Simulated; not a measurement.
Values are calculated unless marked as measured or tabulated.
All-electron atom: Fr3+ in [Hg] 6p3 7s1 (not the ground configuration). Code: a radial shooting solver on a logarithmic mesh with Libxc functionals. Model: scalar-relativistic Kohn-Sham, PBE, spin-unpolarised, spherical densities, finite nucleus; Fermi nuclear charge, rms radius 5.6951 fm.

Normalised radial functions P(r) = r R(r), r in bohr:

```
   r/bohr * 4f, o 5d, + 7s (the largest magnitude, 1.62, reaches the edge; | marks zero, & curves that meet)
 0.001724                             &+
 0.002355                             &+
 0.003217                             &+
 0.004431                             &+
 0.006053                             &+
 0.008269                             &+
   0.0113                             &+
  0.01543                             &
  0.02125                             &o
  0.02904                            +* o
  0.03967                            +|* o
  0.05419                            +|*   o
  0.07404                             +  *   o
   0.1011                             | +    &
   0.1393                             | + o        *
   0.1903                          o +|                   *
     0.26                    o     +  |                         *
   0.3552                    o       +|                          *
   0.4852                             |o +                 *
   0.6629                             |   +       * o
   0.9128                            +|    *             o
    1.247                       +     |*             o
    1.704                         +   *      o
    2.328                             * o  +
     3.18                             &          +
    4.344                             &        +
    5.982                             &  +
    8.173                             &+
    11.17                             &
```

4f: eigenvalue -276.88 eV, 0 radial nodes, <r> = 0.397 bohr, 90 % of the charge inside 0.621 bohr. 5d: eigenvalue -89.692 eV, 2 radial nodes at r = 0.169, 0.470 bohr, <r> = 1.03 bohr, 90 % of the charge inside 1.51 bohr. 7s: eigenvalue -20.801 eV, 6 radial nodes at r = 0.0170, 0.0690, 0.177, 0.392, 0.851, 1.97 bohr, <r> = 3.61 bohr, 90 % of the charge inside 5.04 bohr.

Run time: the run behind this took 0.17 s of wall time on one thread (processor not recorded).
